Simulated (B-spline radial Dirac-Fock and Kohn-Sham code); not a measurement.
# M4 emission of Es⁺

System: einsteinium as Es⁺, [Rn] 5f11 6d1 (an excited configuration).

These are calculated numbers from a B-spline atomic structure program; the model is one-electron (LDA, Dirac) transition rates at Dirac-Fock energies.

```csv
line,multipole,energy (eV),width (meV),share (%)
M4-N2,E1,2925.6,11.7,3.90
M4-N3,E1,3279.1,0.915,0.306
M4-N6,E1,–,260,87.1
M4-O2,E1,4261.6,2.85,0.955
M4-O3,E1,4350.6,0.226,0.0756
M4-P2,E1,4583.5,0.475,0.159
M4-O6,E1,4615.1,22.2,7.44
```

The listed lines hold 100.0 % of the radiative rate. A dash stands for an energy that rests on an unreliable hole state. The radiative width is 0.299 eV in the length form and 0.301 eV in the velocity form; the two differ because the transition energies are not eigenvalue differences of the potential that gave the orbitals.
